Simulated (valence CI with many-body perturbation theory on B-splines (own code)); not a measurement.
# Missing levels of Rn LXXI

Calculated by relativistic CI+MBPT: six valence electrons over a frozen Dirac-Fock core [Ne], a basis of 9 s, 9 p, 8 d, 6 f, 3 g, 1 h functions for each j, with the one-electron correlation potential Σ1 (screened to all orders), the two-electron term Σ2, the three-electron term Σ3, Breit, model QED; selected single and double excitations, second order for the rest, scaled by the run's own slope (own B-spline code, finite nucleus).

The last digits are not significant, and no measured levels were compared; by estimate large intervals hold to a few tenths of a per cent, small ones and those within an open d or f shell to about a per cent. Among the levels kept, up to 1100 cm⁻¹ of a level comes from second order outside the variational space, and about a tenth of that is noise between levels of different J, which matters for small intervals.

| Level | E (eV) |
| --- | --- |
| (3s^2 3p1/2^2 3p3/2^2) J=2 | 0.00 |
| (3s^2 3p1/2^2 3p3/2^2) J=0 | ? |
| (3s^2 3p1/2^2 3p3/2 3d3/2) J=2 | 285.52 |
| (3s^2 3p1/2^2 3p3/2 3d3/2) J=1 | 296.42 |
| (3s^2 3p1/2^2 3p3/2 3d3/2) J=3 | ? |
| (3s^2 3p1/2^2 3p3/2 3d3/2) J=0 | 296.60 |
| (3s^2 3p1/2^2 3p3/2 3d5/2) J=4 | ? |
| (3s^2 3p1/2^2 3p3/2 3d5/2) J=2 | 461.24 |
| (3s^2 3p1/2^2 3p3/2 3d5/2) J=3 | 482.76 |
| (3s^2 3p1/2^2 3p3/2 3d5/2) J=1 | ? |
| (3s^2 3p1/2^2 3d3/2^2) J=2 | 583.48 |
| (3s^2 3p1/2^2 3d3/2^2) J=0 | 614.16 |
| (3s^2 3p1/2 3p3/2^3) J=1 | ? |
| (3s^2 3p1/2 3p3/2^3) J=2 | 737.76 |
| (3s^2 3p1/2^2 3d3/2 3d5/2) J=3 | 755.63 |
| (3s^2 3p1/2^2 3d3/2 3d5/2) J=2 | 768.93 |
| (3s^2 3p1/2^2 3d3/2 3d5/2) J=4 | ? |
| (3s^2 3p1/2^2 3d3/2 3d5/2) J=1 | 775.59 |
| (3s^2 3p1/2^2 3d5/2^2) J=4 | 938.20 |
| (3s^2 3p1/2^2 3d5/2^2) J=2 | 949.97 |

Levels are named by their leading jj configuration (3d3/2^4 stands for four electrons in 3d with j = 3/2), which in mixed levels can hold well under half, so a name can repeat and another be missing.

(1) The levels stand in rising order. What does the calculation give for the missing energies?

Answers

(1) (3s^2 3p1/2^2 3p3/2^2) J=0 24.12; (3s^2 3p1/2^2 3p3/2 3d3/2) J=3 296.54; (3s^2 3p1/2^2 3p3/2 3d5/2) J=4 451.28; (3s^2 3p1/2^2 3p3/2 3d5/2) J=1 497.05; (3s^2 3p1/2 3p3/2^3) J=1 726.71; (3s^2 3p1/2^2 3d3/2 3d5/2) J=4 774.27.

Time and hardware: the calculation behind this took 7 min of wall time on one thread of Intel Xeon at 2.3 GHz. The host was shared, so the time is rough.
